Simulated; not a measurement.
Isoelectronic series with 3 electrons, all held in the configuration [He] 2s1, which need not be the ground one along the series. Calculated with a radial shooting solver on a logarithmic mesh with Libxc functionals: Dirac Kohn-Sham, LDA (Slater exchange, Perdew-Wang correlation), spin-unpolarised, spherical densities, point nucleus. Total energies (hartree) and mean radii <r> (bohr):

ion     E (hartree)    2s1/2     1s1/2
Pm58+    -4349.6975  0.09310   0.02308
Dy63+    -5151.3417  0.08467   0.02103
Lu68+    -6037.0868  0.07734   0.01924
Os73+    -7013.4201  0.07087   0.01766
Tl78+    -8088.2738  0.06511   0.01625
Rn83+    -9271.4704  0.05991   0.01497
Pa88+   -10575.3670  0.05518   0.01381
Cm93+   -12015.8259  0.05082   0.01273
Md98+   -13613.7326  0.04677   0.01172
Sg103+  -15397.4999  0.04295   0.01077
Lv113+  -19704.4106  0.03582  0.008966

Estimate the row of Rg108+.

Answer. E (hartree) -17407.4767; 2s1/2 0.03933; 1s1/2 0.009857.

Run times: 12 timed runs behind this took 0.02 to 0.03 s of wall time each (median 0.03 s), on one thread (processor not recorded).
